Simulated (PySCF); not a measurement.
**Vertical excitation energies**

Species: C6H4BrNO2.
SMILES: `O=[N+]([O-])c1cccc(Br)c1`

Computed with TDDFT B3LYP/def2-SVPD, vertical, gas phase, core orbitals frozen in the response (PySCF). Geometry: PBE0-D3(BJ)/def2-SVP; no solvent, vibrations or thermal averaging. Relativistic effects, spin–orbit coupling among them, are left out although an element past zinc is present. Torsions of this conformer, `[O:1]=[N+:2]([O-:3])[c:4]1[cH:5][cH:6][cH:7][c:8]([Br:9])[cH:10]1`: O1–N2–C4–C5 0°.

**Question.** What does the calculation give for the low-lying excited states?

**Answer.** 

| state | E (eV) | λ (nm) | ν̃ (cm⁻¹) | f | symmetry | main configurations (H = HOMO, L = LUMO) |
| --- | --- | --- | --- | --- | --- | --- |
| S1 | 3.87 | 320.7 | 31180 | 0.020 | A′ | H→L (96%) |
| S2 | 3.92 | 316.6 | 31590 | 0.0000 | – | H-3→L (85%), H-2→L (12%) |
| S3 | 4.38 | 283.0 | 35340 | 0.0002 | – | H-4→L (81%), H-2→L (14%) |
| S4 | 4.76 | 260.7 | 38350 | 0.125 | A′ | H-1→L (90%) |
| S5 | 4.86 | 255.2 | 39180 | 0.0003 | – | H-2→L (74%), H-4→L (16%), H-3→L (9%) |
| S6 | 5.53 | 224.4 | 44570 | 0.206 | A′ | H→L+1 (67%), H-1→L+1 (9%) |

The lowest singlet lies at 3.87 eV (321 nm, ultraviolet) and is weak; its leading configuration is HOMO→LUMO (96%). The most intense listed level is S6 at 5.53 eV (224 nm, f = 0.206), 1.66 eV above S1. It is the last of those listed, so stronger ones may follow. Löwdin shares by element: HOMO bromine 40%, carbon 39% or more (atoms not listed hold the other 21%); LUMO oxygen 39%, nitrogen 24%, carbon 9% or more (atoms not listed hold the other 28%). Weighted by f, the mean energy of these states is 5.15 eV. Of the 6 states listed, 3 reach f = 0.01 and 3 stay under 0.0005. Orbital energies (eV): HOMO-3 -8.70, HOMO-2 -8.54, HOMO-1 -8.36, HOMO -7.56, LUMO -3.08, LUMO+1 -1.57, LUMO+2 -0.80. Symmetry labels in Cs follow from the direction of the transition dipole and are given only for states with f of 0.002 or more. The window holds the lowest 6 singlets.

Run time: the TDDFT B3LYP/def2-SVPD run behind this (14 atoms in its input) took 77 s of wall time on one thread of Arm Neoverse V1, with a peak memory of 1.2 GiB. The host was shared with other jobs, which can slow a run.
